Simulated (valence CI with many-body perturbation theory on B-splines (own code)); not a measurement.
**Rn79+: electric-dipole lines**

Calculated by configuration interaction combined with many-body perturbation theory (CI+MBPT): five valence electrons over a frozen Dirac-Fock core [He], radial functions for each j: 9 s, 9 p, 8 d, 6 f, 3 g, 1 h, with the one-electron correlation potential Σ1 (screened to all orders), the two-electron term Σ2, the three-electron term Σ3, Breit, model QED; selected single and double excitations, second order for the rest (own B-spline code, finite nucleus).

No measured spectrum was set against this ion. As an estimate, large intervals hold to a few tenths of a per cent, small ones and those within an open d or f shell to about a per cent. Among the levels kept, up to 1200 cm⁻¹ of a level comes from second order outside the variational space, and about a tenth of that is noise between levels of different J, which matters for small intervals.

Lines 51 to 100 of 257 in falling wavelength, among levels below 16464 eV, chosen from the strongest by gf and those to the six lowest levels. Wavelengths and rates use the calculated energies. Electric multipoles are in the length gauge, E1 and E2 with the static RPA response of the core. Weak lines are less certain than strong ones. Lines between different terms over intervals too small for the method are left out, as are lines whose strength nearly cancels. The highest levels of a list are the least certain.

Levels are named by their leading jj configuration (3d3/2^4 stands for four electrons in 3d with j = 3/2), which in mixed levels can hold well under half, so a name can repeat and another be missing. Letters in brackets count levels of one name in rising energy.

| λ vac (nm) | Upper | Lower | A (s⁻¹) | S (a.u.) with core polarisation | S without |
| --- | --- | --- | --- | --- | --- |
| 1.285 | (2s^2 2p1/2 2p3/2 3p3/2) J=3/2 [a] | (2s^2 2p1/2 2p3/2 3s) J=5/2 | 6.93e+11 | 2.90e-03 | 2.90e-03 |
| 1.284 | (2s^2 2p1/2 2p3/2 3d3/2) J=7/2 | (2s^2 2p1/2 2p3/2 3p1/2) J=5/2 | 4.49e+12 | 3.76e-02 | 3.76e-02 |
| 1.283 | (2s^2 2p1/2 2p3/2 3p3/2) J=1/2 [a] | (2s^2 2p1/2 2p3/2 3s) J=1/2 | 4.30e+12 | 8.98e-03 | 8.98e-03 |
| 1.283 | (2s 2p1/2^2 2p3/2 3d3/2) J=1/2 [a] | (2s 2p1/2^2 2p3/2 3p1/2) J=3/2 [a] | 4.68e+12 | 9.75e-03 | 9.75e-03 |
| 1.283 | (2s^2 2p1/2 2p3/2 3d3/2) J=3/2 [a] | (2s^2 2p1/2 2p3/2 3p1/2) J=1/2 | 2.50e+12 | 1.04e-02 | 1.04e-02 |
| 1.278 | (2s^2 2p1/2 2p3/2 3p3/2) J=7/2 | (2s^2 2p1/2 2p3/2 3s) J=5/2 | 6.68e+12 | 5.50e-02 | 5.50e-02 |
| 1.276 | (2s 2p1/2^2 2p3/2 3d3/2) J=1/2 [b] | (2s 2p1/2^2 2p3/2 3p1/2) J=1/2 | 4.04e+12 | 8.28e-03 | 8.28e-03 |
| 1.276 | (2s^2 2p1/2 2p3/2 3p3/2) J=3/2 [a] | (2s^2 2p1/2 2p3/2 3s) J=1/2 | 1.84e+12 | 7.57e-03 | 7.57e-03 |
| 1.273 | (2s^2 2p1/2 2p3/2 3p3/2) J=5/2 [a] | (2s^2 2p1/2 2p3/2 3s) J=3/2 [a] | 6.69e+12 | 4.08e-02 | 4.09e-02 |
| 1.271 | (2s^2 2p1/2 2p3/2 3d3/2) J=1/2 [a] | (2s^2 2p1/2 2p3/2 3p1/2) J=1/2 | 4.09e+12 | 8.30e-03 | 8.30e-03 |
| 1.270 | (2s 2p1/2^2 2p3/2 3p3/2) J=5/2 [a] | (2s 2p1/2^2 2p3/2 3s) J=3/2 [a] | 2.72e+12 | 1.65e-02 | 1.65e-02 |
| 1.267 | (2s 2p1/2^2 2p3/2 3p3/2) J=7/2 | (2s 2p1/2^2 2p3/2 3s) J=5/2 | 6.27e+12 | 5.04e-02 | 5.04e-02 |
| 1.264 | (2s 2p1/2^2 2p3/2 3p3/2) J=1/2 [a] | (2s 2p1/2^2 2p3/2 3s) J=3/2 [a] | 5.77e+12 | 1.15e-02 | 1.15e-02 |
| 1.261 | (2s^2 2p1/2 2p3/2 3d3/2) J=5/2 [b] | (2s^2 2p1/2 2p3/2 3p1/2) J=5/2 | 1.61e+12 | 9.56e-03 | 9.56e-03 |
| 1.260 | (2s^2 2p1/2 2p3/2 3p3/2) J=3/2 [a] | (2s^2 2p1/2 2p3/2 3s) J=3/2 [a] | 9.19e+11 | 3.63e-03 | 3.63e-03 |
| 1.258 | (2s 2p1/2^2 2p3/2 3p3/2) J=3/2 [b] | (2s 2p1/2^2 2p3/2 3s) J=3/2 [b] | 3.10e+12 | 1.22e-02 | 1.22e-02 |
| 1.256 | (2s^2 2p1/2^2 3p3/2) J=3/2 | (2s^2 2p1/2^2 3s) J=1/2 | 7.10e+12 | 2.78e-02 | 2.78e-02 |
| 1.254 | (2s^2 2p1/2 2p3/2 3p3/2) J=3/2 [b] | (2s^2 2p1/2 2p3/2 3s) J=3/2 [b] | 2.22e+12 | 8.64e-03 | 8.65e-03 |
| 1.254 | (2s^2 2p1/2 2p3/2 3d3/2) J=3/2 [b] | (2s^2 2p1/2 2p3/2 3p1/2) J=5/2 | 1.04e+12 | 4.06e-03 | 4.06e-03 |
| 1.252 | (2s 2p1/2^2 2p3/2 3p3/2) J=3/2 [a] | (2s 2p1/2^2 2p3/2 3s) J=5/2 | 1.39e+12 | 5.40e-03 | 5.40e-03 |
| 1.243 | (2s^2 2p1/2 2p3/2 3p3/2) J=5/2 [b] | (2s^2 2p1/2 2p3/2 3s) J=3/2 [b] | 3.61e+12 | 2.05e-02 | 2.05e-02 |
| 1.243 | (2s^2 2p1/2 2p3/2 3p3/2) J=3/2 [b] | (2s^2 2p1/2 2p3/2 3s) J=5/2 | 7.75e+11 | 2.94e-03 | 2.94e-03 |
| 1.242 | (2s 2p1/2^2 2p3/2 3p3/2) J=3/2 [b] | (2s 2p1/2^2 2p3/2 3s) J=1/2 | 4.03e+12 | 1.52e-02 | 1.52e-02 |
| 1.239 | (2s^2 2p1/2 2p3/2 3d3/2) J=3/2 [b] | (2s^2 2p1/2 2p3/2 3p1/2) J=3/2 [a] | 7.32e+11 | 2.75e-03 | 2.75e-03 |
| 1.235 | (2s 2p1/2^2 2p3/2 3p3/2) J=1/2 [b] | (2s 2p1/2^2 2p3/2 3s) J=1/2 | 5.79e+12 | 1.08e-02 | 1.08e-02 |
| 1.235 | (2s^2 2p1/2 2p3/2 3p3/2) J=3/2 [b] | (2s^2 2p1/2 2p3/2 3s) J=1/2 | 2.22e+12 | 8.24e-03 | 8.24e-03 |
| 1.232 | (2s^2 2p1/2 2p3/2 3p3/2) J=5/2 [b] | (2s^2 2p1/2 2p3/2 3s) J=5/2 | 3.77e+12 | 2.09e-02 | 2.09e-02 |
| 1.225 | (2s 2p1/2^2 2p3/2 3p3/2) J=5/2 [a] | (2s 2p1/2^2 2p3/2 3s) J=5/2 | 3.92e+12 | 2.13e-02 | 2.13e-02 |
| 1.223 | (2s^2 2p1/2 2p3/2 3d3/2) J=1/2 [b] | (2s^2 2p1/2 2p3/2 3p1/2) J=3/2 [a] | 1.34e+12 | 2.42e-03 | 2.42e-03 |
| 1.220 | (2s^2 2p1/2 2p3/2 3p3/2) J=3/2 [b] | (2s^2 2p1/2 2p3/2 3s) J=3/2 [a] | 2.47e+12 | 8.84e-03 | 8.84e-03 |
| 1.207 | (2s^2 2p1/2 2p3/2 3p3/2) J=1/2 [b] | (2s^2 2p1/2 2p3/2 3s) J=3/2 [b] | 6.37e+12 | 1.11e-02 | 1.11e-02 |
| 1.189 | (2s^2 2p1/2 2p3/2 3p3/2) J=1/2 [b] | (2s^2 2p1/2 2p3/2 3s) J=1/2 | 1.98e+12 | 3.29e-03 | 3.29e-03 |
| 1.172 | (2s 2p1/2^2 2p3/2 3p3/2) J=5/2 [b] | (2s 2p1/2^2 2p3/2 3s) J=3/2 [a] | 7.42e+11 | 3.53e-03 | 3.53e-03 |
| 0.5260 | (2s^2 2p3/2^3) J=3/2 | (2s 2p1/2^2 2p3/2^2) J=1/2 | 5.00e+10 | 1.44e-05 | 1.44e-05 |
| 0.4981 | (2s^2 2p3/2^3) J=3/2 | (2s 2p1/2^2 2p3/2^2) J=5/2 | 6.06e+10 | 1.48e-05 | 1.48e-05 |
| 0.3847 | (2s 2p1/2 2p3/2^3) J=3/2 [a] | (2s^2 2p1/2 2p3/2^2) J=1/2 | 3.50e+11 | 3.93e-05 | 3.94e-05 |
| 0.3783 | (2s 2p1/2^2 2p3/2^2) J=5/2 | (2s^2 2p1/2^2 2p3/2) J=3/2 | 1.36e+13 | 2.18e-03 | 2.18e-03 |
| 0.3767 | (2s 2p1/2 2p3/2^3) J=3/2 [a] | (2s^2 2p1/2 2p3/2^2) J=5/2 | 1.40e+12 | 1.48e-04 | 1.48e-04 |
| 0.3742 | (2s 2p1/2 2p3/2^3) J=3/2 [a] | (2s^2 2p1/2 2p3/2^2) J=3/2 | 4.22e+13 | 4.36e-03 | 4.37e-03 |
| 0.3718 | (2s 2p1/2 2p3/2^3) J=5/2 | (2s^2 2p1/2 2p3/2^2) J=5/2 | 4.11e+13 | 6.25e-03 | 6.25e-03 |
| 0.3697 | (2s 2p1/2 2p3/2^3) J=1/2 | (2s^2 2p1/2 2p3/2^2) J=1/2 | 2.93e+13 | 1.46e-03 | 1.46e-03 |
| 0.3693 | (2s 2p1/2 2p3/2^3) J=5/2 | (2s^2 2p1/2 2p3/2^2) J=3/2 | 2.74e+12 | 4.08e-04 | 4.09e-04 |
| 0.3691 | (2s 2p1/2 2p3/2^3) J=3/2 [b] | (2s^2 2p1/2 2p3/2^2) J=1/2 | 2.75e+13 | 2.73e-03 | 2.73e-03 |
| 0.3690 | (2s 2p1/2^2 2p3/2 3p3/2) J=5/2 [b] | (2s^2 2p1/2^2 3p3/2) J=3/2 | 5.58e+13 | 8.29e-03 | 8.30e-03 |
| 0.3688 | (2p1/2 2p3/2^4) J=1/2 | (2s 2p1/2 2p3/2^3) J=3/2 [b] | 1.18e+14 | 5.84e-03 | 5.84e-03 |
| 0.3687 | (2p1/2^2 2p3/2^3) J=3/2 | (2s 2p1/2^2 2p3/2^2) J=3/2 | 8.68e+13 | 8.59e-03 | 8.60e-03 |
| 0.3686 | (2p1/2^2 2p3/2^3) J=3/2 | (2s 2p1/2^2 2p3/2^2) J=1/2 | 2.07e+13 | 2.04e-03 | 2.05e-03 |
| 0.3682 | (2p1/2 2p3/2^4) J=1/2 | (2s 2p1/2 2p3/2^3) J=1/2 | 5.70e+13 | 2.81e-03 | 2.81e-03 |
| 0.3682 | (2s 2p1/2^2 2p3/2 3d3/2) J=3/2 [b] | (2s^2 2p1/2^2 3d3/2) J=3/2 | 5.73e+13 | 5.65e-03 | 5.66e-03 |
| 0.3678 | (2s 2p3/2^4) J=1/2 | (2s^2 2p3/2^3) J=3/2 | 9.06e+13 | 4.45e-03 | 4.46e-03 |

The calculation behind this took 2.5 min of wall time on one thread of Arm Neoverse V2. The host was shared with other jobs, which can slow a run.
